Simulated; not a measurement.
A set of 12 reactions (ligand exchange), with CCSD(T)/CBS values in kJ/mol:

| reaction | ΔE |
| --- | --- |
| `O[SiH2][SiH2][SeH]` + PH₃ → `P[SeH]` + `O[SiH2][SiH3]` | 53.4 |
| `OB(O)OC[SiH3]` + `CB(C)O` → `CB(C)O[SiH3]` + `COB(O)O` | -114.2 |
| `BNBNC` + `C[AsH][SiH3]` → `B[As](C)[SiH3]` + `CNBN` | 77.4 |
| `C[Se]B(F)Cl` + `CCO` → `CCOB(F)Cl` + `C[SeH]` | -73.3 |
| `[AlH2][SiH2]C[SiH3]` + PH₃ → `[AlH2][SiH2]P` + `C[SiH3]` | -13.5 |
| `B[CH2][GeH3]` + `C[Si](O)(O)O` → `BO[Si](C)(O)O` + `[CH3][GeH3]` | -112.9 |
| `C=C[SiH2]B(O)Cl` + `O[SiH2]F` → `C=C[SiH2]O[SiH2]F` + `OBCl` | -136.6 |
| `BC(C)(C)C` + `[CH3][Al]([CH3])[NH2]` → `B[NH][Al]([CH3])[CH3]` + `CC(C)C` | -140.9 |
| `F[SiH2][CH2][AlH2]` + `N[SiH](O)F` → `O[SiH](F)N[SiH2]F` + `[CH3][AlH2]` | -53.1 |
| `B[B]([SiH3])[SnH3]` + CH₃NH₂ → `C[NH][SnH3]` + `BB[SiH3]` | 41.6 |
| `F[Si]O[SiH3]` + `OB(O)Cl` → `OB(Cl)O[SiH3]` + `O[Si]F` | 8.7 |
| `[SiH3][As]1C[SiH2]1` + `N=C(F)F` → `FC(F)=N[SiH3]` + `C1[SiH2][AsH]1` | -7.4 |

Gas-phase electronic energies from the program, PBE0-D4/def2-TZVP geometries. CCSD(T)/CBS adds triple-zeta CCSD(T) − MP2 to the extrapolated MP2 energy (def2 sets, frozen cores). This one scheme is used for every species. DFT in def2-TZVPP. B3LYP here is the variant with VWN-RPA as its local correlation; programs differ in this. def2 core potentials past Kr. For As, Ge, Se, Sn outer-core shells are correlated without core-valence functions, which leaves a few kJ/mol of doubt a bond. Scalar relativity is left out up to krypton. One conformer a species, not always the lowest. Close contacts that the SMILES don't draw, and that count in the energies: H···B 1.36 Å in `B[As](C)[SiH3]`.

Give the mean, mean absolute and largest difference (level minus CCSD(T)/CBS, kJ/mol) for: PBE-D4, B3LYP-D4, ωB97X-V, ωB97M-V, PBE, r2SCAN, B3LYP, HF/def2-TZVPP, SCS-MP2/def2-TZVPP, HF/def2-QZVPP, MP2/def2-QZVPP, HF/CBS(def2), MP2/CBS(def2), CCSD/CBS(def2). (Estimate.)

The calculation gave: 
```
             level   mean  mean absolute  largest
            PBE-D4    4.1            8.9    -24.2
          B3LYP-D4   -2.4            5.0     14.3
           ωB97X-V   -1.6            3.3    -10.3
           ωB97M-V   -0.9            2.8     -6.8
               PBE    2.6            9.2    -22.8
            r2SCAN   -1.1            3.1    -14.1
             B3LYP   -4.8            7.9     16.8
     HF/def2-TZVPP  -10.6           22.6     69.3
SCS-MP2/def2-TZVPP   -3.2            5.0     -9.9
     HF/def2-QZVPP  -11.4           23.5     70.2
    MP2/def2-QZVPP   -1.1            2.4    -10.7
      HF/CBS(def2)  -11.5           23.7     70.3
     MP2/CBS(def2)   -0.7            2.9    -13.2
    CCSD/CBS(def2)   -1.4            3.0      9.2
```

The largest T1 diagnostic in the set is 0.016, for `B[B]([SiH3])[SnH3]` (customary mark 0.02).

CCSD(T)/CBS is a level of theory with its own doubt, and the functionals carry their triple-zeta basis error, so these figures describe this set and don't rank the functionals.

Wall times of runs on species here (4 to 16 atoms): PBE-D4/def2-TZVPP single point (47 runs), 0.7 to 8.5 s each on 2 to 4 threads, plus one NVIDIA H100 GPU for 4 of the runs; B3LYP-D4/def2-TZVPP single point (47 runs), 0.85 to 11 s each on 2 to 4 threads, plus one NVIDIA H100 GPU for 4 of the runs; B97M-V/def2-TZVPP single point (40 runs), 2 to 29 s each on 2 to 4 threads, plus one NVIDIA H100 GPU for 2 of the runs; MP2/def2-QZVPP single point (40 runs), 3 to 50 s each on 2 to 4 threads, plus one NVIDIA H100 GPU for 3 of the runs; CCSD(T)/def2-TZVPP single point (47 runs), 1 s to 18 min each on 2 to 4 threads, plus one NVIDIA H100 GPU for 6 of the runs; CCSD(T)/def2-QZVPP single point (6 runs), 5 s to 6.2 min each on 2 to 3 threads, plus one NVIDIA H100 GPU for 3 of the runs. They ran on various AMD EPYC, Arm Neoverse and Intel Xeon processors (where recorded). Some hosts and some GPUs were shared, and the program was a development build.
